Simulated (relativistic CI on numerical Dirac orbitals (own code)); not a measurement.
**Mc XXVIII: computed level list**

Method of calculation: Dirac-Coulomb-Breit CI, orbitals from a KLI potential per configuration, a model potential for QED, unscaled Slater integrals (own radial code, finite nucleus).

CI space (outside the closed core [Kr] 4d10 4f14 5p6 5d10): 5s2 5f8 6s2, 5s2 5f10, 5s2 5f9 6s, 5s2 5f8 6s 6p, 5s2 5f6 6s2 6p2, 5s2 5f7 6s2 7s, 5s 5f9 6s2, 5f10 6s2. The list is cut by size and lacks configurations that can hold low levels.

The lowest level is 5s2 5f8 6s2 5G_6, with 33 % of that term; Hund's rules for 5s2 5f8 6s2 give 7F with J = 6, of which the calculation keeps J, while another term leads.

```
No.  Configuration  Term   J  E (cm⁻¹)   %  Next component (%)   jj configuration (%)
  1    5s2 5f8 6s2    5G   6       0.0  33               23 7F           5f7/2^2 (84)
  2    5s2 5f8 6s2    3F   4    6806.8  25               24 5D           5f7/2^2 (89)
  3    5s2 5f8 6s2    3P   2   26453.4  25               20 5D           5f7/2^2 (82)
  4    5s2 5f8 6s2    3P   0   50495.4  37               30 5D           5f7/2^2 (58)
  5    5s2 5f8 6s2    7F   5   51355.6  45               27 5G   5f5/2^5 5f7/2^3 (84)
  6    5s2 5f8 6s2    7F   6   57407.0  34               19 3K   5f5/2^5 5f7/2^3 (77)
  7    5s2 5f8 6s2    7F   3   58194.7  32               25 5D   5f5/2^5 5f7/2^3 (87)
  8    5s2 5f8 6s2    5D   1   69395.0  37               34 7F   5f5/2^5 5f7/2^3 (81)
  9    5s2 5f8 6s2    5D   4   71767.7  24               23 3H   5f5/2^5 5f7/2^3 (84)
 10    5s2 5f8 6s2    3M  10   78231.5  39               34 5L   5f5/2^5 5f7/2^3 (95)
 11    5s2 5f8 6s2    3I   7   78654.9  26               22 3K   5f5/2^5 5f7/2^3 (97)
 12    5s2 5f8 6s2    3G   5   86566.8  18               16 5H   5f5/2^5 5f7/2^3 (92)
 13    5s2 5f8 6s2    3K   8   86853.1  33               20 5I   5f5/2^5 5f7/2^3 (94)
 14    5s2 5f8 6s2    3L   9   91147.4  27               25 5K   5f5/2^5 5f7/2^3 (92)
 15    5s2 5f8 6s2    3G   3   91677.4  19               19 3F   5f5/2^5 5f7/2^3 (89)
 16    5s2 5f8 6s2    3H   5   93480.2  23               22 3G   5f5/2^5 5f7/2^3 (96)
 17    5s2 5f8 6s2    3H   6   94004.9  28               18 3I   5f5/2^5 5f7/2^3 (93)
 18    5s2 5f8 6s2    3F   2   97496.1  38               27 5G   5f5/2^5 5f7/2^3 (81)
 19    5s2 5f8 6s2    3I   7  100803.7  30               21 3K   5f5/2^5 5f7/2^3 (94)
 20    5s2 5f8 6s2    5P   2  105570.0  20               17 3P   5f5/2^5 5f7/2^3 (64)
 21    5s2 5f8 6s2    5G   4  106680.9  23               20 7F   5f5/2^5 5f7/2^3 (57)
 22    5s2 5f8 6s2    5D   3  108978.9  29               16 3F   5f5/2^5 5f7/2^3 (87)
 23    5s2 5f8 6s2    5H   6  112392.3  23               21 3H   5f5/2^5 5f7/2^3 (80)
 24    5s2 5f8 6s2    3F   2  113603.1  19               17 3D   5f5/2^5 5f7/2^3 (70)
 25    5s2 5f8 6s2    3H   4  114222.3  34               20 1G   5f5/2^5 5f7/2^3 (89)
 26    5s2 5f8 6s2    7F   4  116630.9  31               22 5D   5f5/2^4 5f7/2^4 (69)
 27    5s2 5f8 6s2    3K   8  116704.9  34               21 5K   5f5/2^5 5f7/2^3 (88)
 28    5s2 5f8 6s2    3H   5  120086.9  25               19 3I   5f5/2^5 5f7/2^3 (68)
 29    5s2 5f8 6s2    3P   0  123585.9  35               33 7F   5f5/2^4 5f7/2^4 (51)
 30    5s2 5f8 6s2    5F   1  124753.1  30               27 3D   5f5/2^5 5f7/2^3 (78)
 31    5s2 5f8 6s2    3P   2  126721.2  42               24 7F   5f5/2^4 5f7/2^4 (64)
 32    5s2 5f8 6s2    3H   6  126976.8  22               21 7F   5f5/2^4 5f7/2^4 (78)
 33    5s2 5f8 6s2    3I   7  131114.9  30               21 5I   5f5/2^5 5f7/2^3 (87)
 34    5s2 5f8 6s2    3G   5  131867.6  27               25 7F   5f5/2^4 5f7/2^4 (57)
 35    5s2 5f8 6s2    1S   0  133409.4  36               28 3P   5f5/2^4 5f7/2^4 (49)
 36    5s2 5f8 6s2    3F   3  136619.5  34               17 1F   5f5/2^5 5f7/2^3 (85)
 37    5s2 5f8 6s2    5H   7  138465.8  42               30 5L   5f5/2^4 5f7/2^4 (94)
 38    5s2 5f8 6s2    3I   6  140302.1  23               20 5H   5f5/2^5 5f7/2^3 (54)
 39    5s2 5f8 6s2    3D   1  143330.0  69               10 5D   5f5/2^5 5f7/2^3 (84)
 40    5s2 5f8 6s2    5L  10  143658.1  41               29 3O   5f5/2^4 5f7/2^4 (94)
 41    5s2 5f8 6s2    5L   9  144218.9  52               22 3M   5f5/2^4 5f7/2^4 (90)
 42    5s2 5f8 6s2    5L   8  144237.8  44               22 3K   5f5/2^4 5f7/2^4 (93)
 43    5s2 5f8 6s2    5D   3  144688.1  17               15 3F   5f5/2^4 5f7/2^4 (75)
 44    5s2 5f8 6s2    5G   4  146312.9  28               20 3H   5f5/2^4 5f7/2^4 (78)
 45    5s2 5f8 6s2    3G   4  147048.7  24               17 5I   5f5/2^4 5f7/2^4 (53)
 46    5s2 5f8 6s2    5H   6  150803.7  32               17 5I   5f5/2^4 5f7/2^4 (82)
 47    5s2 5f8 6s2    5G   5  152033.9  20               19 5I   5f5/2^4 5f7/2^4 (91)
 48    5s2 5f8 6s2    3F   2  155043.7  36               25 3D   5f5/2^5 5f7/2^3 (70)
 49     5s2 5f9 6s   7H°   8  155290.2  45              36 5I°        5f7/2^3 6s (84)
 50    5s2 5f8 6s2    3N  11  157165.0  53               47 3O  5f5/2^4 5f7/2^4 (100)
 51    5s2 5f8 6s2    3O  12  157642.8  66               34 1Q   5f5/2^4 5f7/2^4 (99)
 52    5s2 5f8 6s2    1G   4  157694.2  23               21 3H   5f5/2^5 5f7/2^3 (52)
 53    5s2 5f8 6s2    5H   3  158032.8  31               26 5G   5f5/2^4 5f7/2^4 (81)
 54    5s2 5f8 6s2    3G   3  158179.6  26               23 5H   5f5/2^5 5f7/2^3 (48)
 55    5s2 5f8 6s2    5I   8  158321.1  26               26 1L   5f5/2^4 5f7/2^4 (95)
 56    5s2 5f8 6s2    5K   9  158860.6  41               26 3N   5f5/2^4 5f7/2^4 (97)
 57    5s2 5f8 6s2    5G   6  158999.0  21               14 3K   5f5/2^4 5f7/2^4 (93)
 58    5s2 5f8 6s2    3G   4  160487.3  28               21 3F   5f5/2^4 5f7/2^4 (58)
 59    5s2 5f8 6s2    5G   2  160686.5  34               19 3P   5f5/2^4 5f7/2^4 (85)
 60    5s2 5f8 6s2    5I   7  161069.7  37               22 3K   5f5/2^4 5f7/2^4 (92)
 61    5s2 5f8 6s2    3H   5  161553.6  30               19 5I   5f5/2^4 5f7/2^4 (59)
 62    5s2 5f8 6s2    5P   1  162173.3  35               32 5D   5f5/2^4 5f7/2^4 (84)
 63    5s2 5f8 6s2    3I   5  165382.5  20               19 3G   5f5/2^4 5f7/2^4 (75)
 64    5s2 5f8 6s2    5H   4  167503.0  26               26 5G   5f5/2^4 5f7/2^4 (90)
 65    5s2 5f8 6s2    5P   3  167620.7  25               17 3D   5f5/2^4 5f7/2^4 (74)
 66    5s2 5f8 6s2    3M  10  167777.8  70               21 3N   5f5/2^4 5f7/2^4 (99)
 67    5s2 5f8 6s2    3P   1  169094.1  29               25 5D   5f5/2^4 5f7/2^4 (70)
 68    5s2 5f8 6s2    5H   7  169788.7  33               23 5K   5f5/2^4 5f7/2^4 (95)
 69    5s2 5f8 6s2    5F   2  170120.7  25               20 5D   5f5/2^4 5f7/2^4 (86)
 70    5s2 5f8 6s2    3H   6  173030.1  17               16 3I   5f5/2^4 5f7/2^4 (87)
```

Energies count from the lowest computed level; ° marks odd parity. Filled j subshells are mostly left out of the jj labels.

The mean weight of the leading LS term, summed over parents, in these 70 levels is 32 %, and that of the leading jj configuration (from the same eigenvectors) 80 %, so jj coupling describes them better and the LS labels are nominal.

At this charge transitions that keep the count of f electrons are usually good to a few per cent. Terms inside the open d or f shell come out 10 to 20 % too wide with unscaled integrals. Levels that differ in their count of f electrons can be misplaced by several ten thousand cm⁻¹, since the correlation energy of f electrons is missing or only estimated; rates across such gaps can be off by orders of magnitude.

LS names give the leading component of a level, which can be under half, so a name can repeat, a term be missing and a line seem to break the LS rules.

The calculation behind this needed 30 s of wall time on one thread (processor not recorded).
